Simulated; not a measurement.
```yaml
crystal:
  periodic: [false, false, false]
  atoms:
    - {symbol: Ga, position_ang: [-0.833417, -0.755141, 1.323505]}
    - {symbol: Ga, position_ang: [0.565464, 1.021026, -1.671985]}
    - {symbol: Cl, position_ang: [1.233285, -0.413788, 0.357858]}
    - {symbol: Cl, position_ang: [1.826703, 2.881751, -1.311786]}
    - {symbol: Cl, position_ang: [-0.744321, 0.080061, 3.361369]}
    - {symbol: Cl, position_ang: [-2.232659, 0.356572, 0.006343]}
    - {symbol: Cl, position_ang: [1.391220, -0.242990, -3.376459]}
    - {symbol: Cl, position_ang: [-1.206277, -2.927502, 1.311155]}
basis:
  gaussian: {orbitals: def2-TZVPD, initial_orbitals: start.molden}
total_charge: -1
magnetization: {spin_polarized: true, initial_magnetization: 1}
hamiltonian: {xc: pbe0, dispersion: d4}
scf: {omitted_lower_state_checks: [starts]}
output: {orbitals: {seedname: orbitals}}
```

The file start.molden holds the orbitals of an earlier run on this structure, at another level or in another basis.

```sh
$ dft run in.yaml --threads 4 --pin off --events-out ev --progress --plain --max-ram 4787MiB
```

Task: Does this run fit into the memory that it is given?

Result: No. It has 384 basis functions, and the program plans for 6 GiB where 5 GiB are given.

The PBE0-D4/def2-TZVPD single point behind this (8 atoms in its input) lasted 6.5 s of wall time on 4 threads of Arm Neoverse V1. The host was shared with other jobs. The program was a development build.
